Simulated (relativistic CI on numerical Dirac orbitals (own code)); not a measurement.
**Mt33+: q coefficients and field-shift factors**

Calculated at this level of theory: Dirac-Coulomb-Breit CI, orbitals from a KLI potential per configuration, derivatives by finite differences, unscaled Slater integrals, QED left out (own radial code, finite nucleus).

CI space (outside the closed core [Kr] 4d10 4f14): 5s2 5p6 5d8, 5s2 5p6 5d7 5f, 5s2 5p5 5d9, 5s2 5p4 5d10, 5s2 5p6 5d7 6s, 5s 5p6 5d9, 5s2 5p6 5d7 6p, 5s2 5p6 5d6 6s2. Levels of other configurations are missing.

With x = (α/α₀)² − 1 an excitation energy changes as ω = ω₀ + qx; K = 2q/ω₀ is the relative enhancement. Terms are leading LS components, so labels can repeat. The field-shift factor is F = δν/δ⟨r²⟩ for the transition from the lowest level.

Lowest level 5s2 5p6 5d8 3F_4.

| Level | ω₀ (cm⁻¹) | q (cm⁻¹) | F (GHz/fm²) |
| --- | --- | --- | --- |
| 5s2 5p6 5d8 1D_2 | 20045 | -808.9 | 2.72 |
| 5s2 5p6 5d8 1S_0 | 69120 | 2580 | 8.53 |
| 5s2 5p6 5d8 3F_3 | 246292 | 256900 | 84.2 |
| 5s2 5p6 5d8 3P_2 | 269603 | 257900 | 87 |
| 5s2 5p6 5d8 3P_1 | 280009 | 257700 | 90.2 |
| 5s2 5p6 5d8 1G_4 | 285826 | 255100 | 88.4 |
| 5s2 5p6 5d8 3F_2 | 511630 | 515100 | 169 |
| 5s2 5p6 5d8 3P_0 | 571873 | 515800 | 173 |
| 5s2 5p6 5d7 5f 3D°_3 | 1495691 | 97670 | 236 |
| 5s2 5p6 5d7 5f 3G°_4 | 1497258 | 35050 | 225 |
| 5s2 5p5 5d9 1D°_2 | 1501243 | 174400 | 252 |
| 5s2 5p6 5d7 5f 5G°_5 | 1506844 | -807.2 | 221 |
| 5s2 5p6 5d7 5f 3P°_2 | 1516178 | 10660 | 223 |

At this charge energies of transitions that change n are usually good to better than 1 %, and those within a shell (Δn = 0) to a few per cent. Terms inside the open d or f shell come out 10 to 20 % too wide with unscaled integrals.

Q: Which transition from the lowest level has the largest |K|?

A: 5s2 5p6 5d8 3F_3 at 246292 cm⁻¹, K = 2.09.
